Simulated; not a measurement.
Cl₃Sn, charge +1, singlet, at a GFN2-xTB geometry (such geometries of metal compounds can be far from the true shape) (all electrons, no relativity).

The program was given this input:
Input:
```yaml
crystal:
  periodic: [false, false, false]
  atoms:
    - {symbol: Sn, position_ang: [-0.00000000, 0.00000000, 0.00000000]}
    - {symbol: Cl, position_ang: [2.22169726, -0.28046629, -0.42811001]}
    - {symbol: Cl, position_ang: [-0.94312463, -0.98953972, 1.82461100]}
    - {symbol: Cl, position_ang: [-1.27857262, 1.27000601, -1.39650099]}
basis:
  gaussian:
    orbitals: STO-3G
hamiltonian:
  xc: b3lyp5
total_charge: 1
accuracy: high
```

Give the number of basis functions at the level B3LYP5/STO-3G.

54

Predict the total energy from B3LYP5/STO-3G.

-7330.3819 Eh
